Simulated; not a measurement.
Results of a calculation; reference values are marked as such.
Mc I, configuration [Rn] 5f14 6d10 7s2 7p3 (a chosen configuration; the ground configuration is not known).

Level of theory: Dirac Kohn-Sham, PBEsol, spin-unpolarised, spherical densities, finite nucleus; open shells are shared between the two j in proportion to 2j + 1; Fermi nuclear charge, rms radius 6.1 fm (estimated from 0.836 A^(1/3) + 0.57 fm) (a radial shooting solver on a logarithmic mesh with Libxc functionals).

Energy parts (eV):
part                       energy
total                 -1386917.29
kinetic                2044273.90
electron-nucleus      -3900427.83
Hartree                 489140.76
exchange-correlation    -19904.12

Orbitals (lengths in bohr, moments of r in powers of bohr; r(max) is where P^2 peaks; r(90%) holds 90 % of the orbital's charge):
| orbital | occ. | eigenvalue (eV) | r(max) | r(90%) | small-component weight |
|---|---|---|---|---|---|
| 1s1/2 | 2 | -205829.8 | 0.004894 | 0.0179 | 2.20e-01 |
| 2s1/2 | 2 | -42386.31 | 0.03283 | 0.0621 | 5.48e-02 |
| 2p1/2 | 2 | -41447.56 | 0.02089 | 0.0519 | 5.58e-02 |
| 2p3/2 | 4 | -28806.01 | 0.03349 | 0.0706 | 4.11e-02 |
| 3s1/2 | 2 | -11431.81 | 0.09508 | 0.152 | 1.93e-02 |
| 3p1/2 | 2 | -10941.79 | 0.08600 | 0.144 | 1.95e-02 |
| 3p3/2 | 4 | -7871.098 | 0.1103 | 0.178 | 1.51e-02 |
| 3d3/2 | 4 | -7073.483 | 0.08315 | 0.157 | 1.50e-02 |
| 3d5/2 | 6 | -6567.727 | 0.08899 | 0.166 | 1.41e-02 |
| 4s1/2 | 2 | -3312.282 | 0.2109 | 0.314 | 7.58e-03 |
| 4p1/2 | 2 | -3065.266 | 0.2047 | 0.310 | 7.54e-03 |
| 4p3/2 | 4 | -2182.549 | 0.2489 | 0.373 | 5.85e-03 |
| 4d3/2 | 4 | -1792.259 | 0.2349 | 0.368 | 5.61e-03 |
| 4d5/2 | 6 | -1654.144 | 0.2460 | 0.384 | 5.28e-03 |
| 4f5/2 | 6 | -1142.915 | 0.2002 | 0.365 | 4.92e-03 |
| 4f7/2 | 8 | -1101.914 | 0.2049 | 0.372 | 4.78e-03 |
| 5s1/2 | 2 | -885.4464 | 0.4187 | 0.605 | 2.92e-03 |
| 5p1/2 | 2 | -772.3205 | 0.4209 | 0.617 | 2.82e-03 |
| 5p3/2 | 4 | -514.2648 | 0.5031 | 0.739 | 2.13e-03 |
| 5d3/2 | 4 | -347.9971 | 0.5175 | 0.790 | 1.88e-03 |
| 5d5/2 | 6 | -312.2042 | 0.5400 | 0.825 | 1.75e-03 |
| 5f5/2 | 6 | -114.3164 | 0.5728 | 0.973 | 1.32e-03 |
| 5f7/2 | 8 | -106.3756 | 0.5847 | 0.996 | 1.27e-03 |
| 6s1/2 | 2 | -174.2614 | 0.8204 | 1.21 | 9.10e-04 |
| 6p1/2 | 2 | -131.6499 | 0.8552 | 1.29 | 8.16e-04 |
| 6p3/2 | 4 | -74.1281 | 1.044 | 1.61 | 5.41e-04 |
| 6d3/2 | 4 | -24.2653 | 1.217 | 2.09 | 3.45e-04 |
| 6d5/2 | 6 | -19.3234 | 1.289 | 2.26 | 3.00e-04 |
| 7s1/2 | 2 | -18.1199 | 1.817 | 2.98 | 1.63e-04 |
| 7p1/2 | 1 | -8.5684 | 2.086 | 3.71 | 1.08e-04 |
| 7p3/2 | 2 | -3.3242 | 2.879 | 5.48 | 4.75e-05 |

The highest occupied level is 7p3/2 at -3.324 eV. The density falls to 0.001 e/bohr^3 at r = 4.91 bohr.

Time and hardware: the run behind this needed 0.29 s on one thread (processor not recorded).
